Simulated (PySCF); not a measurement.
Isomers of C6H14O2, one GFN2-xTB conformer each. Single-point energies are computed at PBE0/pcSseg-1 (PySCF, gas phase, no added dispersion term), electronic only.

Question: Rank them by PBE0/pcSseg-1 energy, lowest first (kcal/mol).
A. `[CH3:1][C@H:2]([CH2:3][OH:4])[CH2:5][CH2:6][CH2:7][OH:8]` with C1–C2–C3–O4 -62°, C2–C3–O4–H -60°, C1–C2–C5–C6 -75°, C2–C5–C6–C7 -66°, C5–C6–C7–O8 74° (2-methylpentane-1,5-diol)
B. `[CH3:1][CH2:2][C:3]([CH3:4])([O:5][CH3:6])[O:7][CH3:8]` with C1–C2–C3–C4 -55°, C2–C3–O5–C6 -177°, C2–C3–O7–C8 -58° (2,2-dimethoxybutane)
C. `[CH3:1][CH2:2][CH2:3][CH:4]([O:5][CH3:6])[O:7][CH3:8]` with C1–C2–C3–C4 180°, C2–C3–C4–O5 65°, C3–C4–O5–C6 175°, C3–C4–O7–C8 -75°
D. `[CH3:1][CH2:2][C@H:3]([CH2:4][O:5][CH3:6])[O:7][CH3:8]` with C1–C2–C3–C4 -175°, C2–C3–C4–O5 155°, C3–C4–O5–C6 180°, C2–C3–O7–C8 -163°

Answer: A (0.0), B (3.3), C (6.2), D (12.7).

As drawn, the lowest has an O–H bond, which the highest lacks. GFN2-xTB itself gives, in the same order: 5.9, 0.0, 4.5, 9.1. GFN2-xTB puts CCC(C)(OC)OC lowest instead; measured from each level's own lowest isomer, the values differ by up to 5.9 kcal/mol (C[C@H](CO)CCCO: 5.9 against 0.0).

Q: Which frontier levels, dipoles and rotational constants go with these structures?

A: 
| SMILES | HOMO (eV, PBE0/pcSseg-1) | LUMO (eV) | dipole (D) | A, B, C (MHz) |
| --- | --- | --- | --- | --- |
| C[C@H](CO)CCCO | -7.50 | 1.11 | 2.64 | 3432, 1026, 981.5 |
| CCC(C)(OC)OC | -7.47 | 1.59 | 0.29 | 2330, 1755, 1416 |
| CCCC(OC)OC | -7.39 | 1.40 | 1.81 | 2600, 1312, 975.1 |
| CC[C@H](COC)OC | -7.04 | 1.55 | 1.52 | 3126, 1156, 907.1 |

Q: As an exercise, what shares would exp(−E/RT) give at 500 K from these electronic energies alone (no entropy, no degeneracies)?

A: RT = 0.994 kcal/mol: C[C@H](CO)CCCO 96.3 %, CCC(C)(OC)OC 3.5 %, CCCC(OC)OC 0.2 %, CC[C@H](COC)OC under 0.1 %.

Time and hardware: 4 timed runs behind this (PBE0/pcSseg-1 NMR shielding; inputs of 22 atoms) took 32 to 44 s of wall time each, on one thread of Arm Neoverse V1 (where recorded). Some hosts were shared, so the times are rough.
